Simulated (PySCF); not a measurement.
# [Sm(MeCN)]3+ at several levels of theory

Computed with PySCF 2.14.0 (density fitting, no spin-orbit coupling) at the geometry relaxed with PBE0:

```xyz
7
[Sm(MeCN)]3+ (singlet in the valence; each metal's 4f electrons, 5 of them, lie in its core potential, out of spins and levels)
Sm    0.0000    0.0000   -0.4958
N     0.0000    0.0000    1.6844
C     0.0000    0.0000    2.8724
C    -0.0001    0.0000    4.2728
H    -1.0493    0.0000    4.6539
H     0.5245   -0.9086    4.6539
H     0.5245    0.9086    4.6539
```

| level | basis | state | HOMO (eV) | gap (eV) | charge on Sm1 (e) | population of f-type functions on Sm1 (polarisation alone where 4f lies in the core) | dipole about the centre of mass (D) | largest force component (eV/Å) |
| --- | --- | --- | --- | --- | --- | --- | --- | --- |
| PBE0 | Sm lcecp-1-SVP with ECP51, N def2-SVP, C def2-SVP, H def2-SVP | singlet | -24.09 | 5.61 | 2.36 | 0.03 | 5.29 | 0.00 |
| revPBE | the same | singlet | -22.87 | 3.52 | 2.29 | 0.03 | 6.09 | 1.59 |
| PBE0 | Sm lcecp-1-TZVP with ECP51, N def2-TZVP, C def2-TZVP, H def2-TZVP | singlet | -24.05 | 5.63 | 2.47 | 0.03 | 5.36 | 0.73 |

In the lcecp rows the 4f levels are missing from HOMO and gap, and the state counts the valence alone.

Charges are Mulliken's, which hang on the basis. The relaxation used the grid (50, 194), these runs (75, 302) or, all-electron (x2c bases, spin-free X2C Hamiltonian), (99, 590).

What does M06-L with Sm lcecp-1-SVP with ECP51, N def2-SVP, C def2-SVP, H def2-SVP give here?

state singlet, HOMO (eV) -22.95, gap (eV) 4.12, charge on Sm1 (e) 2.40, population of f-type functions on Sm1 (polarisation alone where 4f lies in the core) 0.03, dipole about the centre of mass (D) 5.31, largest force component (eV/Å) 0.67. Time: 6.3 s on 2 threads of Arm Neoverse V1, on a shared host, from an already converged density.

In the first row's basis the gap widens with exact exchange: 3.5 to 4.1 eV for revPBE, M06-L (none); 5.6 eV for PBE0 (a fixed share).

An lcecp potential fixes the number of 4f electrons, so in runs with it no electron can move into or out of that shell.
